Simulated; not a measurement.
The uranium ion U35+, configuration [Kr] 4d10 4f11. Method: non-relativistic Kohn-Sham, TPSS, spin-polarised, spherical densities, point nucleus; open shells are filled with parallel spins first (spin-orbit coupling, left out, can overturn this in heavy ions); meta-GGA in the generalised Kohn-Sham scheme; relativity is left out, which matters for an element this heavy; computed with a radial shooting solver on a logarithmic mesh with Libxc functionals.

Unscreened Slater integrals over Kohn-Sham orbitals (cm^-1). They are taken over the spin-up orbitals.

integral    value
F0(4f,4f)  612600
F2(4f,4f)  323620
F4(4f,4f)  210930
F6(4f,4f)  154240
F0(4f,4d)  584520
F2(4f,4d)  291670
F4(4f,4d)  189180
G1(4f,4d)  304280
G3(4f,4d)  207830
G5(4f,4d)  152040
F0(4f,4p)  576520
F2(4f,4p)  288330
G2(4f,4p)  224600
G4(4f,4p)  165100
F0(4d,4d)  568830
F2(4d,4d)  291890
F4(4d,4d)  198160
F0(4d,4p)  561550
F2(4d,4p)  289560
G1(4d,4p)  355240
G3(4d,4p)  228460
F0(4p,4p)  556170
F2(4p,4p)  292260

Derived for the open shells (J is the average intra-shell exchange parameter used in DFT+U). 4f: F4/F2 = 0.652, F6/F2 = 0.477, J = (286 F2 + 195 F4 + 250 F6)/6435 = 26770 cm^-1.

The calculation behind this needed 0.18 s (wall time) on one thread (processor not recorded).
